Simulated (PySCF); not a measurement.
Results of a calculation; reference values are marked as such.
## CH7FGeNOSi

CH7FGeNOSi is a small molecule (built as: Ge site whose three back bonds go to NHSiH3, CH3, F; end group O), neutral, doublet. The structure, one conformer, was relaxed in the gas phase by PBE0-D3(BJ)/def2-SVP. No frequency run checks that it is a minimum.

SMILES: [CH3][Ge]([O])([F])[NH][SiH3]

| atom | x (Å) | y (Å) | z (Å) |
| --- | --- | --- | --- |
| Ge1 | 0.233 | 0.486 | 1.025 |
| N2 | -1.219 | 0.026 | 0.045 |
| Si3 | -1.344 | -1.292 | -1.088 |
| C4 | 1.828 | 1.033 | 0.103 |
| F5 | -0.359 | 1.786 | 2.019 |
| O6 | 0.605 | -0.923 | 2.060 |
| H7 | -2.071 | 0.476 | 0.374 |
| H8 | -2.036 | -2.497 | -0.537 |
| H9 | -2.082 | -0.859 | -2.314 |
| H10 | 0.057 | -1.661 | -1.451 |
| H11 | 2.073 | 0.290 | -0.669 |
| H12 | 2.665 | 1.108 | 0.810 |
| H13 | 1.660 | 2.010 | -0.369 |

EPR values by unrestricted B3LYP, IGLO-III on C F N O Si, def2-TZVP-core on Ge, pcH-1 on H (-core: s and p functions uncontracted, three tight s functions added).

Predict g and the largest hyperfine couplings. Where does the spin sit?

g = 2.0030, 2.0117, 2.0431. The spin sits on O6 (97 %, bonded to 1 Ge) by Mulliken populations.
```
atom  isotope  isotropic (MHz)  dipolar, principal values (MHz)
  O6      17O            -42.2             -263.5, 131.2, 132.3
  F5      19F            -16.7                   -5.9, 1.1, 4.8
 Ge1     73Ge             18.2                  -0.6, -0.1, 0.7
  N2      14N              5.9                  -3.5, -3.5, 7.0
 H13       1H              6.5                  -1.7, -1.0, 2.7
  C4      13C              5.3                  -2.0, -1.9, 3.9
```

How do the isotropic couplings move with BHandHLYP?

O6 -42.2 to -64.3 MHz, F5 -16.7 to -17.1 MHz, Ge1 18.2 to 19.6 MHz, N2 5.9 to 5.2 MHz.

Hyperfine couplings lack scalar relativity, which matters from Cu on.

Of two timed runs behind this (inputs of 13 atoms), the shorter took 5.2 min of wall time and the longer 6.3 min, on one thread of Arm Neoverse V1. The hosts were shared with other jobs, which can slow a run.
